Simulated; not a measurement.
Program: an electronic-structure code. Geometries: PBE0-D4/def2-TZVP. ΔE: electronic, gas phase. CCSD(T)/CBS adds triple-zeta CCSD(T) − MP2 to the extrapolated MP2 energy (def2 sets, frozen cores). This one scheme is used for every species. Functionals use def2-TZVPP. B3LYP here is the variant with VWN-RPA as its local correlation; programs differ in this. For Ga outer-core shells are correlated without core-valence functions, which leaves a few kJ/mol of doubt a bond. Scalar relativity is left out up to krypton. Each species was taken in one conformer, which may not be the lowest.

`C[SiH2]OP` + `[PH2][GaH2]` → `P[PH][GaH2]` + `C[SiH2]O`  (ligand exchange at a P–O bond)

Task: Is it downhill or uphill in electronic energy at CCSD(T)/CBS, and by how much? (Best estimate.)

Result: The calculation gave: Downhill: ΔE = -17.2 kJ/mol.

Task: What do these levels give: r2SCAN-D4, PBE0-D4, B3LYP-D4, ωB97X-V, ωB97M-V, B2PLYP, PBE, r2SCAN, PBE0, CCSD/def2-TZVPP, MP2/def2-QZVPP, MP2/CBS(def2)? (Best estimate.)

Result: The calculation gave: r2SCAN-D4 -22.2, PBE0-D4 -24.5, B3LYP-D4 -3.8, ωB97X-V -5.0, ωB97M-V -6.6, B2PLYP -4.8, PBE -26.4, r2SCAN -22.0, PBE0 -22.6, CCSD/def2-TZVPP -4.2, MP2/def2-QZVPP -21.4, MP2/CBS(def2) -24.7 kJ/mol.

Largest T1 diagnostic among the species: 0.014.

The D4 term adds −4.5 kJ/mol with B3LYP and −2.0 kJ/mol with PBE0; it sums over pairs of atoms, weighted by their polarisabilities, and B3LYP, whose exchange is more repulsive, gets the larger term. In def2-TZVPP, CCSD(T) changes the Hartree–Fock value by −39.7 kJ/mol (the triples alone add −7.5 kJ/mol) and MP2 changes it by −47.2 kJ/mol.

Wall times of runs on species here (6 to 11 atoms): PBE0-D4/def2-TZVPP single point (4 runs), 2.6 to 3.4 s each on 2 to 4 threads; wB97X-V/def2-TZVPP single point (4 runs), 7.5 to 9.5 s each on 2 to 4 threads; MP2/def2-QZVPP single point (3 runs), 15 to 19 s each on 2 to 4 threads; PBE0-D4/def2-TZVP vibrational analysis (3 runs), 67 s to 2.1 min each on 2 threads. They ran on various Arm Neoverse processors (where recorded). Some hosts were shared, and the program was a development build.
